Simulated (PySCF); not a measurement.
PySCF input:

```python
from pyscf import gto, scf, dft

mol = gto.M(
    atom='''
    K    -0.00000000   -0.00000000   -2.51529452
    K     0.00000000    0.00000000    2.51529452
    ''',
    basis='def2-tzvpd',
    charge=1,
    spin=1,
    symmetry='D2h',
    verbose=4,
)

mf = dft.UKS(mol, xc='mn15').density_fit(auxbasis='def2-universal-jkfit')
mf.grids.level = 4
mf.conv_tol = 1e-9
mf.max_cycle = 100
mf.max_memory = 1500
mf.kernel()
if not mf.converged:
    mf = mf.newton()
    mf.kernel(mf.make_rdm1())
mf.analyze()
```

Task: Predict the final energy.

Result: -1199.48101 Eh (MN15/def2-TZVPD).
